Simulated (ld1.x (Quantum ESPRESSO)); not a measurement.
## platinum: TM pseudisation with PBE, scalar-relativistic reference atom.

```
Element                 : Pt (Z = 78)
Generator               : ld1.x (Quantum ESPRESSO) 7.5
Type                    : norm-conserving Troullier–Martins (Kleinman–Bylander form)
Functional              : PBE
Relativity              : scalar-relativistic
Frozen core             : [Kr] 4d10
Valence charge          : 32
Reference configuration : 4f14 5s2 5p6 5d8 6s0 6p0 (charge +2)
Partial waves           : 5s (bound): rc 1.10 bohr; 5p (bound): rc 1.75 bohr; 5d (bound): rc 1.20 bohr; 4f (bound): rc 0.75 bohr
Local potential         : all-electron potential smoothed inside 1.10 bohr (lloc = -1)
Core correction         : none
```

(1) What does a ghost test show?

Results:

(1) Ghost state, extra bound levels that the all-electron valence spectrum of the same l lacks: s at -84.3 eV (other channels not judged). A true bound ghost makes a file unfit for plane-wave use.

Its largest configuration-test error is +146 meV (4f14 5s2 5p6 5d9 6s0 6p1). 4 of 7 tests not solved or not reliable. Not counted: 4f14 5s2 5p6 5d8 6s1 6p1 (solver errors, printed error -14015 eV); 4f14 5s2 5p5 5d9 6s1 6p0 (solver errors, printed error -4.2 eV); 4f14 5s2 5p6 5d8 6s1 6p0 (solver errors, printed error -4.0 eV); 1 more.

Run time: the calculation behind this took 6 s on one thread (processor not recorded).
